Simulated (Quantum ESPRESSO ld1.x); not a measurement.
The numbers below are computed, except where a source is named.
Species: Nb III. Configuration: [Kr] 4d3. Code: ld1.x of Quantum ESPRESSO 7.5. Model: Dirac Kohn-Sham, PBE, spin-unpolarised, spherical densities, point nucleus; open shells fill j = l - 1/2 first.

Spin-orbit splittings of the eigenvalues, e(l+1/2) - e(l-1/2), with zeta = 2 splitting/(2l+1) and mean radii in bohr:

| shell | occ. | splitting (eV) | zeta (eV) | <r> j=l-1/2 | <r> j=l+1/2 |
|---|---|---|---|---|---|
| 2p | 6 | 95.78 | 63.85 | 0.1346 | 0.1391 |
| 3p | 6 | 15.51 | 10.34 | 0.4386 | 0.4491 |
| 3d | 10 | 2.888 | 1.155 | 0.4309 | 0.4344 |
| 4p | 6 | 2.127 | 1.418 | 1.271 | 1.301 |
| 4d | 3 | 0.1991 | 0.07965 | 1.847 | 1.863 |

The calculation behind this took 2 s on one thread (processor not recorded).
